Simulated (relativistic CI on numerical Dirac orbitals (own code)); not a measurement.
**What each ingredient does to the levels of Og87+**

Base calculation: Dirac-Coulomb-Breit CI, orbitals from a KLI potential per configuration, QED by a radiative potential, unscaled Slater integrals.

Configurations in the expansion (outside the closed core [Ar] 3d10): 4s²4p, 4s²4d, 4s4p², 4s²4f, 4p³, 4s4p4d, 4s4p4f, 4p4d², 4s4d², 4p4f², 4p²4d, 4s4d4f, 4s²5s, 4p²4f, 4s4f², 4s²5p. Levels of other configurations are missing.

Variants: (1) valence Slater integrals scaled by 0.9; (2) QED terms removed. Shifts of the energy above 4s²4p ²P°1/2, in eV, for the lowest level and the first level of each name with at least 55 % of one term (blank where a level changes its place among those of its configuration and J or its character, or is not in the variant):

| Level | Base | Δ(1) | Δ(2) |
| --- | --- | --- | --- |
| 4s²4p ²P°1/2 | 0.00 | 0.00 | 0.00 |
| 4s²4p ²P°3/2 | 1331.10 | +0.36 | +0.45 |
| 4s4p² ⁴P3/2 | 1524.13 | +2.49 | +7.28 |
| 4s4p² ²D5/2 | 1542.16 | +0.76 | +7.28 |
| 4s4p² ²P1/2 | 1566.92 | -1.80 | +7.30 |
| 4s²4d ²D3/2 | 1664.69 | -0.58 | +3.32 |
| 4s4p4d ⁴F°3/2 | 1839.59 | +3.01 | +10.08 |
| 4s²4d ²D5/2 | 1884.26 | +0.10 | +2.81 |
| 4s²4f ²F°5/2 | 2212.77 | +0.11 | +3.44 |
| 4s²4f ²F°7/2 | 2285.91 | -0.07 | +3.24 |
| 4s4p4f ⁴G5/2 | 2403.60 | +1.88 | +10.30 |
| 4s4p² ⁴P5/2 | 2864.42 | +1.51 | +7.72 |
| 4s4p² ²S1/2 | 2896.64 | -1.51 | +7.73 |
| 4s4p² ²P3/2 | 2901.85 | -2.12 | +7.74 |

At this charge energies of transitions that change n are usually good to better than 1 %, and those within a shell (Δn = 0) to a few per cent.

Ionisation energy from the two ground configurations alone: base 9135.57 eV; QED terms removed 9138.52 eV.

LS names give the leading component of a level, which can be under half, so a name can repeat, a term be missing and a line seem to break the LS rules.

Time and hardware: 3 timed runs behind this took 0.63 to 0.89 s of wall time each, on one thread (processor not recorded).
